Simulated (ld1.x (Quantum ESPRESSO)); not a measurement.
Rn: RRKJ pseudisation with BLYP, scalar-relativistic reference atom.

```json
{
  "Element": "radon",
  "Generator": "ld1.x (Quantum ESPRESSO) 7.5",
  "Type": "norm-conserving RRKJ (Kleinman–Bylander form)",
  "Functional": "BLYP",
  "Relativity": "scalar-relativistic",
  "Frozen core": "[Xe] 4f14",
  "Valence charge": "18",
  "Reference configuration": "5d10 6s2 6p6",
  "Partial waves": "6s (bound): rc 1.30 bohr; 6p (bound): rc 1.85 bohr; 5d (bound): rc 1.15 bohr",
  "Local potential": "all-electron potential smoothed inside 0.95 bohr (lloc = -1)",
  "Core correction": "a·sin(br)/r model core, default radius (core density twice the valence density)"
}
```

Question: Does the generator finish with these settings?

Answer: No. ld1.x (Quantum ESPRESSO) 7.5 stopped with "compute_chi: n is too large": the Bessel-function wave could not be built (negative determinant in compute_phi), and the routine for χ then failed on it.

The calculation behind this lasted 0.61 s of wall time on one thread (processor not recorded).
